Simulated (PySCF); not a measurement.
**Removing the step error of a finite difference**

System: C2H5NO3Si (SMILES C[Si](O)(O)N=C=O), singlet, at a GFN2-xTB geometry. Level: HF/6-31G, polarisability in PySCF. Sums are taken with unrounded values, so a last digit can differ.

Second differences of the energy in a field along z gave a polarisability along z of 37.506 bohr³ at step 0.005 and 37.916 bohr³ at step 0.05 (atomic units).

Task: Extrapolate to zero step.

Result: The leading error of a symmetric difference goes as h², so A(h) = A0 + c h². Then c = (37.916 - (37.506))/(0.05² - 0.005²) = 166 (atomic units) and A0 = 37.506 - c × 0.005² = 37.502 bohr³. The analytic value from the same program and level is 37.502 bohr³: the smaller step missed it by 0.004, the extrapolation by 0.000.
